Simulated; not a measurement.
Results of a calculation; reference values are marked as such.
U36+, 56 electrons, occupied as [Kr] 4d10 4f10. Code: a radial shooting solver on a logarithmic mesh with Libxc functionals. Model: scalar-relativistic Kohn-Sham, LDA (Slater exchange, VWN5 correlation), spin-polarised, spherical densities, finite nucleus; open shells are filled with parallel spins first (spin-orbit coupling, left out, can overturn this in heavy ions); Fermi nuclear charge, rms radius 5.8571 fm.

Unscreened Slater integrals over Kohn-Sham orbitals (cm^-1). They are taken over the spin-up orbitals.

| integral | value |
|---|---|
| F0(4f,4f) | 613650 |
| F2(4f,4f) | 323900 |
| F4(4f,4f) | 211050 |
| F6(4f,4f) | 154300 |
| F0(4f,4d) | 590660 |
| F2(4f,4d) | 294980 |
| F4(4f,4d) | 191660 |
| G1(4f,4d) | 311710 |
| G3(4f,4d) | 211910 |
| G5(4f,4d) | 154740 |
| F0(4f,4p) | 596210 |
| F2(4f,4p) | 302060 |
| G2(4f,4p) | 246470 |
| G4(4f,4p) | 178830 |
| F0(4d,4d) | 579050 |
| F2(4d,4d) | 295540 |
| F4(4d,4d) | 200430 |
| F0(4d,4p) | 583560 |
| F2(4d,4p) | 299660 |
| G1(4d,4p) | 375760 |
| G3(4d,4p) | 239180 |
| F0(4p,4p) | 589510 |
| F2(4p,4p) | 307470 |

Derived for the open shells (J is the average intra-shell exchange parameter used in DFT+U). 4f: F4/F2 = 0.652, F6/F2 = 0.476, J = (286 F2 + 195 F4 + 250 F6)/6435 = 26790 cm^-1.

Cost: the calculation behind this needed 0.2 s (wall time) on one thread (processor not recorded).
